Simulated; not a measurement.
Cm3+, 93 electrons, occupied as [Rn] 5f7. All-electron calculation, scalar-relativistic Kohn-Sham, r2SCAN, spin-polarised, spherical densities, finite nucleus; open shells are filled with parallel spins first (spin-orbit coupling, left out, can overturn this in heavy ions); meta-GGA in the generalised Kohn-Sham scheme; Fermi nuclear charge, rms radius 5.8153 fm. Program: a radial shooting solver on a logarithmic mesh with Libxc functionals.

Local quantities along the radius. ELF = 1/(1 + alpha^2) is the electron localisation function; alpha = (tau - tau_W)/tau_unif compares the Pauli kinetic energy density with that of the uniform gas (summed over spins); -r V(r) is the screened charge that the Kohn-Sham potential of spin up presents (atomic units); 4 pi r^2 rho is in e/bohr; s = |grad rho|/(2 (3 pi^2)^(1/3) rho^(4/3)) is the reduced gradient. tau is taken from the large components.

r (bohr)     ELF    alpha  -r V(r)  4 pi r^2 rho       s
0.0008258  1.000  0.01864    95.50         21.73   1.033
0.0009613  1.000  0.02002    95.40         26.34  0.9589
0.001119   1.000  0.02168    95.29         31.77  0.8945
0.001303   0.999  0.02371    95.16         38.12  0.8393
0.001517   0.999  0.02621    95.01         45.46  0.7926
0.001766   0.999  0.02935    94.83         53.82  0.7538
0.002056   0.999  0.03334    94.63         63.19  0.7224
0.002393   0.999  0.03848    94.40         73.49  0.6981
0.002786   0.998  0.04524    94.13         84.53  0.6806
0.003243   0.997  0.05430    93.82         96.01  0.6696
0.003776   0.996  0.06672    93.46         107.5  0.6652
0.004395   0.993  0.08416    93.05         118.3  0.6672
0.005117   0.988   0.1093    92.59         127.8  0.6755
0.005957   0.979   0.1464    92.06         135.1  0.6898
0.006935   0.961   0.2026    91.45         139.6  0.7089
0.008073   0.923   0.2893    90.77         140.7  0.7304
0.009399   0.848   0.4233    89.98         138.5  0.7487
0.01094    0.720   0.6240    89.06         133.7  0.7535
0.01274    0.554   0.8980    87.98         127.9  0.7289
0.01483    0.411    1.198    86.80         123.6  0.6584
0.01726    0.340    1.393    85.56         123.4  0.5416
0.0201     0.353    1.354    84.17         129.6  0.4111
0.0234     0.444    1.119    82.57         142.7  0.3159
0.02724    0.579   0.8533    80.88         160.6  0.2815
0.03171    0.692   0.6671    78.96         178.5  0.3001
0.03691    0.744   0.5863    76.82         189.8  0.3513
0.04297    0.725   0.6155    74.46         189.6  0.4153
0.05003    0.623   0.7779    71.87         178.0  0.4672
0.05824    0.461    1.082    69.03         161.7  0.4649
0.06834    0.353    1.355    65.82         151.4  0.3659
0.07956    0.393    1.242    62.66         156.4  0.2412
0.09262    0.545   0.9128    59.41         172.4  0.1998
0.1078     0.677   0.6910    55.91         185.1  0.2519
0.1255     0.697   0.6600    52.18         179.2  0.3503
0.1461     0.574   0.8620    48.26         153.8  0.4400
0.1701     0.368    1.310    44.23         125.9  0.4220
0.1981     0.321    1.453    40.17         115.9  0.2507
0.2306     0.493    1.014    36.46         125.9  0.1516
0.2684     0.674   0.6953    32.65         136.4  0.2121
0.3125     0.713   0.6342    28.91         126.9  0.3433
0.3638     0.608   0.8032    25.31         97.60  0.4872
0.4235     0.389    1.252    21.93         66.86  0.5514
0.493      0.301    1.523    18.99         49.89  0.4143
0.574      0.462    1.079    16.44         45.68  0.2772
0.6682     0.632   0.7636    14.08         43.60  0.3171
0.7779     0.626   0.7735    11.84         37.25  0.4242
0.9056     0.518   0.9641    9.868         28.43  0.5076
1.054      0.435    1.139    8.251         21.02  0.5214
1.227      0.460    1.083    6.958         16.10  0.5077
1.429      0.548   0.9076    5.955         12.40  0.5592
1.663      0.596   0.8234    5.186         8.845  0.7114
1.936      0.554   0.8969    4.566         5.469  0.9797
2.254      0.411    1.196    4.059         2.820   1.424
2.624      0.208    1.952    3.532         1.179   2.190
3.055      0.061    3.914    3.474        0.3889   3.591
3.557      0.011    9.692    3.334       0.09897   6.340
4.14       0.001    29.88    3.202       0.01894   12.17
4.82       0.000    114.4    3.103      0.002666   25.60
5.611      0.000    534.1    3.043     0.0002702   59.47

On this mesh the ELF has minima near r = 0.017, 0.068, 0.20, 0.49, 1.1 bohr, which separate the shells, and maxima near 0.037 (0.74), 0.13 (0.70), 0.31 (0.71), 0.67 (0.63), 1.7 (0.60).

Time and hardware: the calculation behind this needed 0.42 s of wall time on one thread of Arm Neoverse N1. The host was shared with other jobs, which can slow a run.
